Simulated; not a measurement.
Coulomb parameter of the 5f shell of the neptunium ion Np3+ in the model configuration [Rn] 5f3 6d1, as a second difference U = [E(n + 0.5) + E(n - 0.5) - 2 E(n)] / (0.5)^2 with all orbitals relaxed. "Bare": the charge of the atom changes with n. "Screened": the 6d shell takes up the change at fixed total charge, which measures U(5f,5f) + U(6d,6d) - 2 U(5f,6d). Calculated with a radial shooting solver on a logarithmic mesh with Libxc functionals: Dirac Kohn-Sham, PBE, spin-unpolarised, spherical densities, finite nucleus; open shells are shared between the two j in proportion to 2j + 1; Fermi nuclear charge, rms radius 5.7436 fm.

\begin{tabular}{lrr}
case & configuration & E - E(n) (eV) \\ \hline
start & [Rn] 5f3 6d1 & 0.000 \\
bare +0.5 & [Rn] 5f3.5 6d1 & -13.548 \\
bare -0.5 & [Rn] 5f2.5 6d1 & 17.054 \\
screened +0.5 & [Rn] 5f3.5 6d0.5 & -3.016 \\
screened -0.5 & [Rn] 5f2.5 6d1.5 & 3.604 \\
\end{tabular}

U(bare) = 14.023 eV, U(screened by 6d) = 2.351 eV.

Time and hardware: 5 timed runs behind this took 0.2 s of wall time each, on one thread (processor not recorded).
